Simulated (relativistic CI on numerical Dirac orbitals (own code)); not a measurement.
# Radial parameters of Lv¹¹³⁺

Calculated at this level of theory: Dirac-Coulomb-Breit CI, KLI orbitals optimised for each configuration, model QED, unscaled Slater integrals (own radial code, finite nucleus).

Slater integrals F^k, G^k are unscaled and averaged over j, outside the closed core 1s2; ζ comes from projecting the Hamiltonian with its Breit term on Σ l·s of the shell.

- 2p: ζ(2p) = 7.7204e+07 cm⁻¹; <r>(2p) = 0.03621, <r^2>(2p) = 0.001671 (bohr units).
- 3p: ζ(3p) = 2.3051e+07 cm⁻¹; <r>(3p) = 0.09422, <r^2>(3p) = 0.01053 (bohr units).
- 3d: ζ(3d) = 2.7704e+06 cm⁻¹; <r>(3d) = 0.08676, <r^2>(3d) = 0.008686 (bohr units).

Averages of the first 10 configurations, taken without configuration mixing, which lowers the lowest level and can move excited configurations by several eV; other configurations of the list can lie among them:

| Configuration | Parity | States | Average energy above the lowest level (eV) |
| --- | --- | --- | --- |
| 2s | even | 2 | 0.5 |
| 2p | odd | 6 | 9770.1 |
| 3s | even | 2 | 35628.1 |
| 3p | odd | 6 | 38516.7 |
| 3d | even | 10 | 40462.2 |
| 4s | even | 2 | 47360.1 |
| 4p | odd | 6 | 48545.5 |
| 4d | even | 10 | 49355.5 |
| 4f | odd | 14 | 49598.4 |
| 5s | even | 2 | 52508.6 |

The run behind this took 1.1 s of wall time on one thread (processor not recorded).
